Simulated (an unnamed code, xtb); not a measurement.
Zero-point energy: GFN2-xTB against PBE0 for 8 period-3 main-group species (kcal/mol; each level at its own relaxed geometries; xtb for GFN2-xTB; the unnamed code for the rest; where no basis is named, def2-TZVP; DFT functionals carry a dispersion term only where D3 is named).

```csv
species,quantity,GFN2-xTB,PBE,PBE0,GFN2-xTB − PBE0
"C2H8F2Si2 (SMILES C[SiH2][Si@@H](F)CF), singlet",harmonic zero-point energy,58.23,58.16,60.09,-1.85
"C2H6Cl2Si2, C=[SiH]C[SiH](Cl)Cl (C1), singlet",harmonic zero-point energy,43.96,44.34,45.79,-1.83
"ClH5O2Si2 (SMILES O[SiH2]O[SiH2]Cl), singlet",harmonic zero-point energy,32.82,33.93,35.14,-2.32
"Cl2H4Si2 (SMILES Cl[SiH2][SiH2]Cl), singlet",harmonic zero-point energy,22.13,22.81,23.60,-1.47
"C2H9NSi (SMILES CCN[SiH3]), singlet",harmonic zero-point energy,65.74,65.38,67.46,-1.72
"C2H9ClSi2 (SMILES [SiH3][SiH2]CCCl), singlet",harmonic zero-point energy,59.93,59.95,61.90,-1.97
"ClH5OSi2 (SMILES O[Si@@H]([SiH3])Cl), singlet",harmonic zero-point energy,29.45,30.06,31.11,-1.67
"CH6Cl2Si2 (SMILES [SiH3][C@H](Cl)[SiH2]Cl), singlet",harmonic zero-point energy,37.18,37.71,38.99,-1.82
```

Over these rows GFN2-xTB lies above PBE0 in 0 and below it in 8. Mean signed difference -1.83 kcal/mol (median -1.82), mean absolute 1.83 kcal/mol. Range: -2.32 (ClH5O2Si2 (SMILES O[SiH2]O[SiH2]Cl), singlet) to -1.47 (Cl2H4Si2 (SMILES Cl[SiH2][SiH2]Cl), singlet); the mean absolute value is 4.0 % of the mean PBE0 value.

PBE0 is itself an approximate functional, so these are differences between two approximations. How the rows were picked: each rests on the lowest structure that PBE0 found for a species, here main-group singlets alone, and only if it has the bonds drawn (isomer and cluster sets apart). 185 such values of this class stand on points that pass the checks (modes over 15 cm⁻¹, clear bonding, no singlet with degenerate open orbitals and, where defined, T1 under 0.022 for singlets or 0.03 for open shells and <S²> within 0.1 of the pure value); species with a large T1 in CCSD(T) are not taken. For 99 of them GFN2-xTB reaches like points (same bonds, angles within 12°, torsions within 30°, angle sums at three-coordinate atoms within 8°) that pass too; the other 86 are left out, so the spread may be understated. These 8, one a species, are a random draw from those not tabulated elsewhere. Differences are taken before rounding.
